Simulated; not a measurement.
`[SiH3]CN[SiH2]Cl` and `F[SiH2]NC[SiH3]` differ in one element.

PBE0-D4/def2-TZVP geometries, multiplicity 1. Each molecule was computed in one conformer, which needn't be the lowest.

```csv
property,`[SiH3]CN[SiH2]Cl`
LUMO energy (PBE0/def2-TZVPP) / eV,0.21
size of the dipole moment (B3LYP/def2-TZVPP) / D,1.46
HOMO–LUMO gap (PBE/def2-TZVPP) / eV,5.34
size of the dipole moment (ωB97M-V/def2-TZVPP) / D,1.46
HOMO–LUMO gap (PBE0/def2-TZVPP) / eV,7.49
size of the dipole moment (PBE/def2-TZVPP) / D,1.41
```

Problem. What does the change do to each property? (Best estimate.)

Solution. The calculation gave: 
| property | `F[SiH2]NC[SiH3]` | shift |
| --- | --- | --- |
| LUMO energy (PBE0/def2-TZVPP) / eV | 0.23 | 0.02 |
| size of the dipole moment (B3LYP/def2-TZVPP) / D | 2.17 | 0.71 |
| HOMO–LUMO gap (PBE/def2-TZVPP) / eV | 5.50 | 0.16 |
| size of the dipole moment (ωB97M-V/def2-TZVPP) / D | 2.16 | 0.70 |
| HOMO–LUMO gap (PBE0/def2-TZVPP) / eV | 7.71 | 0.22 |
| size of the dipole moment (PBE/def2-TZVPP) / D | 2.18 | 0.77 |

Dipoles are sizes alone; their direction can turn.

B3LYP here is the variant with VWN-RPA as its local correlation; programs differ in this.

Positive LUMOs are unbound, so they and the gaps depend on the basis.

Wall times of runs on species here (13 atoms): PBE0-D4/def2-TZVPP single point (2 runs), 2.2 to 5.5 s each; wB97M-V/def2-TZVPP single point (2 runs), 7 to 18 s each; PBE0-D4/def2-TZVP relaxation (2 runs), 19 to 57 s each. They ran on 4 threads of Arm Neoverse V1 or Intel Xeon 6975P-C. The hosts were shared, and the program was a development build.
